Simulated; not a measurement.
`B[Se]C=C` + `CC[NH][GeH3]` → `B[NH][GeH3]` + `C=C[Se]CC`  (redistribution)

Calculated with an electronic-structure code (gas phase, PBE0-D4/def2-TZVP geometries, no zero-point term in ΔE). CCSD(T)/CBS is the MP2 limit (def2-TZVPP, def2-QZVPP) plus CCSD(T) − MP2 in def2-TZVPP, frozen cores. For Ge, Se outer-core shells are correlated without core-valence functions, which leaves a few kJ/mol of doubt a bond. Scalar relativity is left out up to krypton. One conformer a species, not always the lowest.

```json
{"species": "`B[Se]C=C`", "MP2/def2-TZVPP energy (Eh)": "-2503.89374"}
{"species": "`CC[NH][GeH3]`", "MP2/def2-TZVPP energy (Eh)": "-2211.67468"}
{"species": "`B[NH][GeH3]`", "MP2/def2-TZVPP energy (Eh)": "-2158.64459"}
{"species": "`C=C[Se]CC`", "MP2/def2-TZVPP energy (Eh)": "-2556.95834"}
```

(1) Work out ΔE.

Largest T1 diagnostic among the species: 0.013.

## Answers

(1) ΔE = (-2158.64459) + (-2556.95834) − (-2503.89374) − (-2211.67468) = -0.03451 Eh = -0.94 eV. CCSD(T)/CBS gives -0.88 eV.

The D4 term adds −0.05 eV with B3LYP and −0.03 eV with PBE0; it sums over pairs of atoms, weighted by their polarisabilities, and B3LYP, whose exchange is more repulsive, gets the larger term. In def2-TZVPP, CCSD(T) changes the Hartree–Fock value by −0.06 eV (the triples alone add −0.01 eV) and MP2 changes it by −0.10 eV.

B3LYP here is the variant with VWN-RPA as its local correlation; programs differ in this.

Wall-clock times of runs on species here (9 to 13 atoms): PBE0-D4/def2-TZVPP single point (4 runs), 1.7 to 4.8 s each on 2 threads, plus one NVIDIA H100 GPU for one of the runs; PBE0-D4/def2-TZVP vibrational analysis (3 runs), 75 s to 2.9 min each on 2 threads, plus one NVIDIA H100 GPU for one of the runs. They ran on AMD EPYC 7R13 or Arm Neoverse V2 (where recorded). Some hosts and some GPUs were shared, so the times are rough. The program was a development build.
